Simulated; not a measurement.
Results of a calculation; reference values are marked as such.
Ionisation ladder of astatine, from At to At4+. Each ion is in the ground configuration listed by NIST, and IE = E(next ion) - E(this ion). Code: a radial shooting solver on a logarithmic mesh with Libxc functionals. Model: scalar-relativistic Kohn-Sham, PBE, spin-unpolarised, spherical densities, point nucleus.

At: configuration [Hg] 6p5; E (hartree) -22867.9262; IE, Delta-SCF (eV) 10.485; IE, NIST (eV) 9.318; kind exp.; error (eV) +1.167
At+: configuration [Hg] 6p4; E (hartree) -22867.5409; IE, Delta-SCF (eV) 18.703; IE, NIST (eV) 17.88; kind semi-emp.; error (eV) +0.823
At2+: configuration [Hg] 6p3; E (hartree) -22866.8535; IE, Delta-SCF (eV) 27.627; IE, NIST (eV) 26.58; kind semi-emp.; error (eV) +1.047
At3+: configuration [Hg] 6p2; E (hartree) -22865.8383; IE, Delta-SCF (eV) 37.116; IE, NIST (eV) 39.650; kind semi-emp.; error (eV) -2.534
At4+: configuration [Hg] 6p1; E (hartree) -22864.4743; IE, Delta-SCF (eV) 47.080; IE, NIST (eV) 50.390; kind semi-emp.; error (eV) -3.310

Reference values: NIST Atomic Spectra Database (exp. = measured, semi-emp. = semi-empirical, theory = theoretical value adopted there). The ionisation energy per charge of the ion left behind rises most, in proportion, at At4+ ([Hg] 6p1), from 9.279 to 9.416 eV. Against the entries that are not theoretical the mean signed error is +1.6 % and the largest +12.5 %. Spin polarisation and multiplet splitting are left out, so open shells lie too high by an amount that depends on their filling. Spin-orbit splitting is averaged out at the scalar-relativistic level.

Beside tabulated values, note that spin-unpolarised runs miss the spin-polarisation part of the exchange energy of open shells, and scalar-relativistic runs lack spin-orbit coupling.

Run times: 6 timed runs behind this took 0.22 to 5.4 s of wall time each (median 0.23 s), on one thread (processor not recorded).
